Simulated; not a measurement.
Reactions of CH5FGeS (`F[CH2][GeH2][SH]`).

Calculated with an electronic-structure code (gas phase, PBE0-D4/def2-TZVP geometries, no zero-point term in ΔE). CCSD(T)/CBS adds triple-zeta CCSD(T) − MP2 to the extrapolated MP2 energy (def2 sets, frozen cores). This one scheme is used for every species. DFT in def2-TZVPP. Elements past krypton have def2 core potentials. For Br, Ge, In outer-core shells are correlated without core-valence functions, which leaves a few kJ/mol of doubt a bond. Scalar relativity is left out up to krypton. Each species was taken in one conformer, which may not be the lowest.

```csv
reaction,r2SCAN-D4 (kJ/mol),MP2/CBS(def2) (kJ/mol),HF/CBS(def2) (kJ/mol),CCSD(T)/CBS(def2) (kJ/mol)
`F[CH2][GeH2][SH]` + `FC[SiH2]Br` → `F[CH2][GeH2][Br]` + `FC[SiH2]S`,-2,2,-4,1
`F[CH2][GeH2][SH]` + `[CH3][In]([Cl])[Br]` → `F[CH2][GeH2][Cl]` + `[CH3][In]([SH])[Br]`,1,0,3,1
`F[CH2][GeH2][SH]` + `CBF` → `F[BH][GeH2][SH]` + `CCF`,32,34,29,30
`F[CH2][GeH2][SH]` + `COC1=NC1` → `[SH][GeH2][C]1=NC1` + `COCF`,-12,-24,-21,-23
`F[CH2][GeH2][SH]` + `[CH2]1[NH][AlH]1` → `FC[N]1[CH2][AlH]1` + `[SH][GeH3]`,-14,-8,-22,-9
`F[CH2][GeH2][SH]` + `O[SiH](S)[GeH3]` → `F[CH2][GeH2][GeH3]` + `O[SiH](S)S`,-41,-46,-39,-42
`F[CH2][GeH2][SH]` + `CCN` → `CCNCF` + `[SH][GeH3]`,-8,-2,-13,-4
```

Largest T1 diagnostic: 0.015, for `[CH2]1[NH][AlH]1`.

Wall-clock times of runs on species here (6 to 13 atoms): PBE0-D4/def2-TZVPP single point (21 runs), 1.2 to 13 s each; PBE0-D4/def2-TZVP vibrational analysis (15 runs), 30 s to 5 min each. They ran on 2 to 4 threads of various AMD EPYC and Arm Neoverse processors (where recorded). Some hosts were shared, and the program was a development build.
